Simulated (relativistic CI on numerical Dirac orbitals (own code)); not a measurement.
# Inner-shell lines of Fm LXXIX

Calculated at this level of theory: Dirac-Coulomb-Breit CI, orbitals from a KLI potential per configuration, model QED, unscaled Slater integrals (own radial code, finite nucleus).

CI space (outside the closed core 1s2 2s2 3s2 3p6): 2p6.3d4, 2p5.3d5, 2p5.3d4.4s. Levels of other configurations are missing.

The table holds the strongest lines. The upper levels have an inner-shell vacancy. Auger decay, open to those above the ionisation limit, is not computed, and radiative decays to configurations outside the model are missing too. Absolute energies can be off by a few tenths of a per cent, so close lines can change order. LS names give the leading component, which can be well under half, for lower levels too. Brackets number the levels in order of energy.

```tsv
E (eV)	Upper	Lower	A (s⁻¹)	gA (s⁻¹)
16903.8	2p5.3d5 3H°_6 [146]	2p6.3d4 3H_6 [22]	4.02e+15	5.23e+16
16912.1	2p5.3d5 1G°_4 [163]	2p6.3d4 1G_4 [28]	4.80e+15	4.32e+16
16915.8	2p5.3d5 3G°_5 [107]	2p6.3d4 3H_5 [10]	5.95e+15	6.55e+16
16917.1	2p5.3d5 3F°_4 [131]	2p6.3d4 3F_4 [17]	5.64e+15	5.08e+16
16918.2	2p5.3d5 3H°_6 [112]	2p6.3d4 1I_6 [11]	4.63e+15	6.02e+16
16924.2	2p5.3d5 1G°_4 [65]	2p6.3d4 1G_4 [3]	7.39e+15	6.65e+16
16925.0	2p5.3d5 3F°_3 [166]	2p6.3d4 1G_4 [28]	6.74e+15	4.72e+16
16930.6	2p5.3d5 3G°_4 [117]	2p6.3d4 3H_5 [10]	6.55e+15	5.89e+16
16932.4	2p5.3d5 1H°_5 [119]	2p6.3d4 1I_6 [11]	4.50e+15	4.95e+16
16933.9	2p5.3d5 3D°_3 [133]	2p6.3d4 3F_4 [17]	6.53e+15	4.57e+16
16934.7	2p5.3d5 3D°_3 [173]	2p6.3d4 3F_4 [32]	8.28e+15	5.79e+16
16936.2	2p5.3d5 3F°_4 [158]	2p6.3d4 3G_5 [23]	7.08e+15	6.37e+16
16940.7	2p5.3d5 3G°_5 [160]	2p6.3d4 3H_6 [22]	8.41e+15	9.25e+16
16944.4	2p5.3d5 3D°_3 [157]	2p6.3d4 5D_4 [20]	6.11e+15	4.28e+16
22422.0	2p5.3d5 3H°_6 [413]	2p6.3d4 1I_6 [11]	3.36e+15	4.37e+16
22445.0	2p5.3d5 3H°_6 [444]	2p6.3d4 3H_6 [22]	5.98e+15	7.78e+16
22447.5	2p5.3d5 3F°_4 [458]	2p6.3d4 1G_4 [28]	5.14e+15	4.63e+16
22448.1	2p5.3d5 3G°_5 [421]	2p6.3d4 1I_6 [11]	6.17e+15	6.79e+16
22452.7	2p5.3d5 3G°_5 [473]	2p6.3d4 3F_4 [32]	5.09e+15	5.60e+16
22460.9	2p5.3d5 3F°_4 [475]	2p6.3d4 3F_4 [32]	4.81e+15	4.33e+16
```

The calculation behind this took 1.8 s of wall time on one thread (processor not recorded).
